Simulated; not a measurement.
# Worked example: CH2BrF + SiH(CH3)Br2 → C2H5F + SiHBr3

Species: CH2BrF (bromofluoromethane) `FCBr`, singlet; SiH(CH3)Br2, singlet; C2H5F `CCF`, singlet; SiHBr3 `Br[SiH](Br)Br`, singlet. The partners trade Br for CH3: C–Br and Si–CH3 bonds give way to C–CH3 and Si–Br.

Shapes, held fixed at every level: PBE0-D4/def2-TZVP. Programs: an electronic-structure code. The zero-point and thermal change to 298 K, harmonic and unscaled (PBE0-D4/def2-TZVP), is +4.8 kJ/mol.

At CCSD(T)/def2-TZVPP; 1 Eh = 2625.50 kJ/mol:

```
    species   energy (Eh)
     CH2BrF  -2711.672087
SiH(CH3)Br2  -5475.018723
      C2H5F   -178.810117
     SiHBr3  -8007.918035
```

**Question.** Work out ΔH(298 K) of the reaction at this level.

**Answer.** 
1. Products less reactants: (-178.810117) + (-8007.918035) − [(-2711.672087) + (-5475.018723)] = -0.037342 Eh = -98.0 kJ/mol.
2. With the thermal change: -98.0 + (+4.8) = -93.2 kJ/mol.

Other levels give -103.3 (HF/def2-TZVPP) to -90.2 kJ/mol (PBE-D4/def2-TZVPP). No measured value is set beside it here. Relativity is left out for Br unless named. Correlated rows may include outer-core shells of Br, which these sets cover unevenly.

Time and hardware: 32 timed runs behind this (inputs of 5 to 8 atoms) took 0.8 s to 5.3 min of wall time each (median 4.6 s), on 2 to 4 threads of Intel Xeon Platinum 8488C (where recorded). Some hosts were shared with other jobs. The program was a development build.
